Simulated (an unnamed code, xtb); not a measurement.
PBE-D3(BJ) against CCSD(T) for [InHF]+, multiplicity 1. Each level is taken at its own relaxed geometries (xtb for GFN1-xTB; the unnamed code for the rest; where no basis is named, def2-TZVP with def2 ECPs; correlated levels with the program's default frozen cores; DFT functionals carry a dispersion term only where D3 is named).

The structure compared is the lowest at CCSD(T) among those that both levels reach and that pass the checks made (modes over 15 cm⁻¹, clear bonding, no singlet with degenerate open orbitals and, where defined, T1 under 0.022 for singlets or 0.03 for open shells and <S²> within 0.1 of the pure value). Its geometry at CCSD(T):

```xyz
3

In     0.0695     0.0000    -0.0017
H      1.7164     0.0000    -0.0426
F     -1.7859     0.0000     0.0443
```
Charge +1, spin multiplicity 1.

```tsv
quantity	GFN1-xTB	HF	PBE-D3(BJ)	PBE0-D3(BJ)	MP2	CCSD(T)
mean F–In bond (Å)	1.843	1.841	(withheld)	1.852	1.852	1.856
mean In–H bond (Å)	1.619	1.649	(withheld)	1.643	1.633	1.647
highest mode (cm⁻¹)	2110	2114	(withheld)	2041	2119	2043
harmonic zero-point energy (kcal/mol)	4.35	5.41	(withheld)	5.26	5.41	5.23
```

Estimate the withheld PBE-D3(BJ) values from the levels shown.


- mean F–In bond (Å), PBE-D3(BJ): 1.873
- mean In–H bond (Å), PBE-D3(BJ): 1.655
- highest mode (cm⁻¹), PBE-D3(BJ): 1960
- harmonic zero-point energy (kcal/mol), PBE-D3(BJ): 5.05

PBE-D3(BJ) − CCSD(T): mean F–In bond (Å) +0.017; mean In–H bond (Å) +0.007; highest mode (cm⁻¹) -83; harmonic zero-point energy (kcal/mol) -0.17.

The ab initio and DFT runs are restricted. Only some starts were tried; other isomers or loose complexes may lie lower. Modes are matched by rank, not by symmetry. 

CCSD(T) is a level with limits of its own, so these are differences from it and not errors. Differences are taken before rounding.
CCSD(T): Frozen orbitals beyond the core potentials: 5.
Bonds are judged by distance (1.2 times the sum of covalent radii, 1.32 for bridging hydrogen, 1.5 where pieces are held stiffly; atoms across a flat four-ring of two O, N, S or halogen bridges, and doubly bridged s-block atoms, are not joined).
